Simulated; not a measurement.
Calculated with an electronic-structure code (gas phase, PBE0-D4/def2-TZVP geometries, no zero-point term in ΔE). CBS: MP2 limit from def2 TZ/QZ plus the TZ coupled-cluster correction, frozen cores. This one scheme is used for every species. DFT in def2-TZVPP. B3LYP here is the variant with VWN-RPA as its local correlation; programs differ in this. Each species was taken in one conformer, which may not be the lowest.

Reaction (ligand exchange at the Si–C bond): `N#C[SiH2]Cl` + `CO[SiH](O)F` → `CO[SiH](F)O[SiH2]Cl` + `C#N`

```json
{"level": "r2SCAN-D4", "ΔE (kJ/mol)": "-83.2", "difference from CCSD(T)/CBS": "3.7"}
{"level": "PBE0-D4", "ΔE (kJ/mol)": "-79.8", "difference from CCSD(T)/CBS": "7.1"}
{"level": "B3LYP-D4", "ΔE (kJ/mol)": "-88.9", "difference from CCSD(T)/CBS": "-2.0"}
{"level": "PBE", "ΔE (kJ/mol)": "-67.9", "difference from CCSD(T)/CBS": "19.0"}
{"level": "r2SCAN", "ΔE (kJ/mol)": "-81.0", "difference from CCSD(T)/CBS": "5.9"}
{"level": "B3LYP", "ΔE (kJ/mol)": "-79.4", "difference from CCSD(T)/CBS": "7.5"}
{"level": "CCSD(T)/def2-TZVPP", "ΔE (kJ/mol)": "-85.1", "difference from CCSD(T)/CBS": "1.8"}
{"level": "HF/def2-QZVPP", "ΔE (kJ/mol)": "-96.6", "difference from CCSD(T)/CBS": "-9.7"}
{"level": "MP2/def2-QZVPP", "ΔE (kJ/mol)": "-86.0", "difference from CCSD(T)/CBS": "0.9"}
{"level": "MP2/CBS(def2)", "ΔE (kJ/mol)": "-86.0", "difference from CCSD(T)/CBS": "0.9"}
{"level": "CCSD(T)/CBS", "ΔE (kJ/mol)": "-86.9", "difference from CCSD(T)/CBS": "0"}
```

Largest T1 diagnostic among the species: 0.014.

The D4 term adds −9.6 kJ/mol with B3LYP and −5.9 kJ/mol with PBE0; it sums over pairs of atoms, weighted by their polarisabilities, and B3LYP, whose exchange is more repulsive, gets the larger term. From PBE to PBE0 (25 % exact exchange), in def2-TZVPP and without D4, ΔE moves by −6.0 kJ/mol.

CCSD(T)/CBS has its own doubt, a few kJ/mol and more with outer-core shells, so smaller differences from it don't rank the levels.

Wall-clock times of runs on species here (3 to 13 atoms): PBE0-D4/def2-TZVPP single point (4 runs), 0.3 to 4 s each on 2 to 4 threads, plus one NVIDIA H100 GPU for one of the runs; PBE0-D4/def2-TZVP vibrational analysis (3 runs), 3.6 s to 1.8 min each on 2 to 4 threads. The processor was AMD EPYC 7R13 (where recorded). Some hosts and some GPUs were shared, and the program was a development build.
